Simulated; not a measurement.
Molecular dynamics of Cl5FH2W

Input file:

```yaml
crystal:
  periodic: [false, false, false]
  atoms:
    - { symbol: W, position_ang: [0.10085, -0.018309, 0.216454] }
    - { symbol: Cl, position_ang: [-0.168732, 0.341244, 2.465066] }
    - { symbol: Cl, position_ang: [1.98761, 1.354084, 0.297437] }
    - { symbol: H, position_ang: [-0.324419, 1.54502, -0.192117] }
    - { symbol: Cl, position_ang: [-2.184427, 0.241102, -0.285067] }
    - { symbol: Cl, position_ang: [-0.718648, -2.33833, 0.543568] }
    - { symbol: Cl, position_ang: [0.687903, -0.577662, -1.928309] }
    - { symbol: F, position_ang: [1.868927, -1.5319, 0.873563] }
    - { symbol: H, position_ang: [1.197137, -2.249948, 0.893303] }
basis:
  gaussian: { orbitals: def2-SVP }
hamiltonian:
  xc: pbe
md:
  timestep: 0.5
  n_steps: 200
  ensemble: nve
  temperature: 300.0
  initial_velocities: maxwell_boltzmann
  seed: 10417
```

Command:

```bash
$ dft run input.yaml --threads 4 --pin off --max-ram 5120MiB --backend cpu --events-out ev --progress --plain --runs-dir out
```

It starts at the highest image of a converged band. Of that band: The profile has 3 maxima (images 2, 5, 7) with wells between them (images 4, 6): this band takes more than one step, which may be the mechanism or a detour left from its start path. A vibrational analysis at the climbing image gives one clearly imaginary mode, 274i cm⁻¹: a first-order saddle point.

Output, in part (one step line in 4, the closing report, with atoms numbered from 0):

```
md step     0: t =     0.00 fs  T =   300.0 K  F+E_penalty+E_count = -67145.03741385 eV  E_kin = 0.271446 eV  conserved = -67144.76596785 eV  (49 SCF iters)
md step     4: t =     2.00 fs  T =   276.2 K  F+E_penalty+E_count = -67145.01561114 eV  E_kin = 0.249933 eV  conserved = -67144.76567770 eV  (34 SCF iters)
md step     8: t =     4.00 fs  T =   257.0 K  F+E_penalty+E_count = -67144.99821235 eV  E_kin = 0.232553 eV  conserved = -67144.76565901 eV  (35 SCF iters)
md step    12: t =     6.00 fs  T =   255.1 K  F+E_penalty+E_count = -67144.99653946 eV  E_kin = 0.230786 eV  conserved = -67144.76575323 eV  (34 SCF iters)
md step    16: t =     8.00 fs  T =   245.7 K  F+E_penalty+E_count = -67144.98804205 eV  E_kin = 0.222273 eV  conserved = -67144.76576910 eV  (36 SCF iters)
md step    20: t =    10.00 fs  T =   224.2 K  F+E_penalty+E_count = -67144.96857162 eV  E_kin = 0.202841 eV  conserved = -67144.76573071 eV  (34 SCF iters)
md step    24: t =    12.00 fs  T =   203.0 K  F+E_penalty+E_count = -67144.94933197 eV  E_kin = 0.183678 eV  conserved = -67144.76565444 eV  (36 SCF iters)
md step    28: t =    14.00 fs  T =   200.5 K  F+E_penalty+E_count = -67144.94712115 eV  E_kin = 0.181429 eV  conserved = -67144.76569233 eV  (37 SCF iters)
md step    32: t =    16.00 fs  T =   205.4 K  F+E_penalty+E_count = -67144.95168463 eV  E_kin = 0.185836 eV  conserved = -67144.76584895 eV  (36 SCF iters)
md step    36: t =    18.00 fs  T =   182.3 K  F+E_penalty+E_count = -67144.93070256 eV  E_kin = 0.164926 eV  conserved = -67144.76577691 eV  (36 SCF iters)
md step    40: t =    20.00 fs  T =   147.8 K  F+E_penalty+E_count = -67144.89932940 eV  E_kin = 0.133755 eV  conserved = -67144.76557412 eV  (35 SCF iters)
md step    44: t =    22.00 fs  T =   147.1 K  F+E_penalty+E_count = -67144.89882092 eV  E_kin = 0.133127 eV  conserved = -67144.76569410 eV  (36 SCF iters)
md step    48: t =    24.00 fs  T =   151.8 K  F+E_penalty+E_count = -67144.90324160 eV  E_kin = 0.137327 eV  conserved = -67144.76591436 eV  (36 SCF iters)
md step    52: t =    26.00 fs  T =   119.5 K  F+E_penalty+E_count = -67144.87380516 eV  E_kin = 0.108164 eV  conserved = -67144.76564161 eV  (36 SCF iters)
md step    56: t =    28.00 fs  T =   105.8 K  F+E_penalty+E_count = -67144.86135658 eV  E_kin = 0.095737 eV  conserved = -67144.76561968 eV  (35 SCF iters)
md step    60: t =    30.00 fs  T =   120.7 K  F+E_penalty+E_count = -67144.87502808 eV  E_kin = 0.109236 eV  conserved = -67144.76579162 eV  (36 SCF iters)
md step    64: t =    32.00 fs  T =   124.7 K  F+E_penalty+E_count = -67144.87854834 eV  E_kin = 0.112795 eV  conserved = -67144.76575288 eV  (34 SCF iters)
md step    68: t =    34.00 fs  T =   121.0 K  F+E_penalty+E_count = -67144.87518787 eV  E_kin = 0.109475 eV  conserved = -67144.76571238 eV  (36 SCF iters)
md step    72: t =    36.00 fs  T =   120.3 K  F+E_penalty+E_count = -67144.87449709 eV  E_kin = 0.108809 eV  conserved = -67144.76568838 eV  (35 SCF iters)
md step    76: t =    38.00 fs  T =   131.2 K  F+E_penalty+E_count = -67144.88436931 eV  E_kin = 0.118708 eV  conserved = -67144.76566160 eV  (36 SCF iters)
md step    80: t =    40.00 fs  T =   152.5 K  F+E_penalty+E_count = -67144.90384008 eV  E_kin = 0.137973 eV  conserved = -67144.76586738 eV  (35 SCF iters)
md step    84: t =    42.00 fs  T =   143.2 K  F+E_penalty+E_count = -67144.89535811 eV  E_kin = 0.129587 eV  conserved = -67144.76577108 eV  (34 SCF iters)
md step    88: t =    44.00 fs  T =   124.8 K  F+E_penalty+E_count = -67144.87845953 eV  E_kin = 0.112900 eV  conserved = -67144.76556001 eV  (34 SCF iters)
md step    92: t =    46.00 fs  T =   142.5 K  F+E_penalty+E_count = -67144.89468523 eV  E_kin = 0.128962 eV  conserved = -67144.76572316 eV  (37 SCF iters)
md step    96: t =    48.00 fs  T =   162.0 K  F+E_penalty+E_count = -67144.91242182 eV  E_kin = 0.146559 eV  conserved = -67144.76586277 eV  (37 SCF iters)
md step   100: t =    50.00 fs  T =   150.3 K  F+E_penalty+E_count = -67144.90164739 eV  E_kin = 0.135955 eV  conserved = -67144.76569252 eV  (35 SCF iters)
md step   104: t =    52.00 fs  T =   146.7 K  F+E_penalty+E_count = -67144.89834637 eV  E_kin = 0.132772 eV  conserved = -67144.76557445 eV  (36 SCF iters)
md step   108: t =    54.00 fs  T =   174.9 K  F+E_penalty+E_count = -67144.92406092 eV  E_kin = 0.158245 eV  conserved = -67144.76581635 eV  (34 SCF iters)
md step   112: t =    56.00 fs  T =   184.6 K  F+E_penalty+E_count = -67144.93281783 eV  E_kin = 0.166987 eV  conserved = -67144.76583110 eV  (36 SCF iters)
md step   116: t =    58.00 fs  T =   171.1 K  F+E_penalty+E_count = -67144.92050562 eV  E_kin = 0.154857 eV  conserved = -67144.76564840 eV  (35 SCF iters)
md step   120: t =    60.00 fs  T =   175.1 K  F+E_penalty+E_count = -67144.92411823 eV  E_kin = 0.158405 eV  conserved = -67144.76571362 eV  (35 SCF iters)
md step   124: t =    62.00 fs  T =   187.5 K  F+E_penalty+E_count = -67144.93540963 eV  E_kin = 0.169655 eV  conserved = -67144.76575421 eV  (36 SCF iters)
md step   128: t =    64.00 fs  T =   196.5 K  F+E_penalty+E_count = -67144.94362577 eV  E_kin = 0.177812 eV  conserved = -67144.76581415 eV  (37 SCF iters)
md step   132: t =    66.00 fs  T =   188.0 K  F+E_penalty+E_count = -67144.93589958 eV  E_kin = 0.170139 eV  conserved = -67144.76576043 eV  (36 SCF iters)
md step   136: t =    68.00 fs  T =   176.5 K  F+E_penalty+E_count = -67144.92525583 eV  E_kin = 0.159699 eV  conserved = -67144.76555691 eV  (35 SCF iters)
md step   140: t =    70.00 fs  T =   202.2 K  F+E_penalty+E_count = -67144.94876776 eV  E_kin = 0.182981 eV  conserved = -67144.76578692 eV  (36 SCF iters)
md step   144: t =    72.00 fs  T =   214.7 K  F+E_penalty+E_count = -67144.96015308 eV  E_kin = 0.194238 eV  conserved = -67144.76591547 eV  (36 SCF iters)
md step   148: t =    74.00 fs  T =   189.3 K  F+E_penalty+E_count = -67144.93685929 eV  E_kin = 0.171240 eV  conserved = -67144.76561905 eV  (36 SCF iters)
md step   152: t =    76.00 fs  T =   184.1 K  F+E_penalty+E_count = -67144.93231584 eV  E_kin = 0.166607 eV  conserved = -67144.76570847 eV  (36 SCF iters)
md step   156: t =    78.00 fs  T =   188.3 K  F+E_penalty+E_count = -67144.93614696 eV  E_kin = 0.170352 eV  conserved = -67144.76579512 eV  (36 SCF iters)
md step   160: t =    80.00 fs  T =   179.1 K  F+E_penalty+E_count = -67144.92776680 eV  E_kin = 0.162041 eV  conserved = -67144.76572607 eV  (35 SCF iters)
md step   164: t =    82.00 fs  T =   168.7 K  F+E_penalty+E_count = -67144.91838925 eV  E_kin = 0.152685 eV  conserved = -67144.76570461 eV  (36 SCF iters)
md step   168: t =    84.00 fs  T =   165.4 K  F+E_penalty+E_count = -67144.91526834 eV  E_kin = 0.149620 eV  conserved = -67144.76564787 eV  (36 SCF iters)
md step   172: t =    86.00 fs  T =   184.9 K  F+E_penalty+E_count = -67144.93293765 eV  E_kin = 0.167269 eV  conserved = -67144.76566831 eV  (35 SCF iters)
md step   176: t =    88.00 fs  T =   214.0 K  F+E_penalty+E_count = -67144.95959367 eV  E_kin = 0.193663 eV  conserved = -67144.76593095 eV  (35 SCF iters)
md step   180: t =    90.00 fs  T =   203.9 K  F+E_penalty+E_count = -67144.95012584 eV  E_kin = 0.184453 eV  conserved = -67144.76567327 eV  (34 SCF iters)
md step   184: t =    92.00 fs  T =   205.7 K  F+E_penalty+E_count = -67144.95170537 eV  E_kin = 0.186105 eV  conserved = -67144.76560013 eV  (35 SCF iters)
md step   188: t =    94.00 fs  T =   233.4 K  F+E_penalty+E_count = -67144.97711852 eV  E_kin = 0.211164 eV  conserved = -67144.76595476 eV  (35 SCF iters)
md step   192: t =    96.00 fs  T =   215.6 K  F+E_penalty+E_count = -67144.96085996 eV  E_kin = 0.195083 eV  conserved = -67144.76577719 eV  (37 SCF iters)
md step   196: t =    98.00 fs  T =   185.6 K  F+E_penalty+E_count = -67144.93358482 eV  E_kin = 0.167930 eV  conserved = -67144.76565509 eV  (35 SCF iters)
md step   200: t =   100.00 fs  T =   174.3 K  F+E_penalty+E_count = -67144.92347512 eV  E_kin = 0.157727 eV  conserved = -67144.76574855 eV  (36 SCF iters)
Total energy: -67144.92354684 eV, -2467.5304278827 hartree
Atom 0 at     0.098840    -0.016660     0.233449 Å, force    -0.539252     0.072496    -0.240697 eV/Å
Atom 1 at    -0.192091     0.318855     2.490297 Å, force     0.155096    -0.184100     0.347932 eV/Å
Atom 2 at     2.003567     1.285294     0.184009 Å, force    -0.032131     0.047691     0.238568 eV/Å
Atom 3 at    -0.465266     1.582506     0.463794 Å, force     0.380406    -0.644745    -0.305053 eV/Å
Atom 4 at    -2.118432     0.223736    -0.450819 Å, force     0.101894    -0.020258     0.035208 eV/Å
Atom 5 at    -0.669562    -2.380321     0.682864 Å, force    -0.088641     0.456719    -0.206085 eV/Å
Atom 6 at     0.588405    -0.379471    -2.025482 Å, force    -0.023442    -0.254922     0.334528 eV/Å
Atom 7 at     1.878444    -1.632011     1.061156 Å, force     0.012742     0.131600    -0.181195 eV/Å
Atom 8 at     1.237401    -2.377294     1.051744 Å, force     0.033329     0.395518    -0.023205 eV/Å
Dipole moment:     0.074083     0.011252     0.057432 e Å
```

The run went to its last step. The conserved energy stayed within 0.047 meV per atom of its start (net change 0.024 meV per atom), so the integration is sound. A run of 0.1 ps of so small a system gives no equilibrium averages. The orbitals stay closed-shell, which can raise the energy where a bond breaks towards radicals; this wasn't checked here.

Between its relaxed ends the band would form Cl2–H9 and break W1–Cl2, F8–H9. These pairs go: Cl2–H9 3.32 → 3.37 Å, W1–Cl2 2.29 → 2.30 Å, F8–H9 0.98 → 0.98 Å. In the last frame they stand as before the step (other bonds may differ from the relaxed reactants and products). It ends as one piece, Cl5FH2W. Pairs count as bonded within 1.25 times the sum of covalent radii (0.12 Å more for H–H).

Last frame:

```xyz
9
Properties=species:S:1:pos:R:3
W 0.099 -0.017 0.233
Cl -0.192 0.319 2.490
Cl 2.004 1.285 0.184
H -0.465 1.583 0.464
Cl -2.118 0.224 -0.451
Cl -0.670 -2.380 0.683
Cl 0.588 -0.380 -2.026
F 1.878 -1.632 1.061
H 1.237 -2.377 1.052
```

Time of the run: 5.3 min on 4 threads of Intel(R) Xeon(R) Platinum 8488C (Sapphire Rapids) (shared host), peak memory 0.27 GiB.
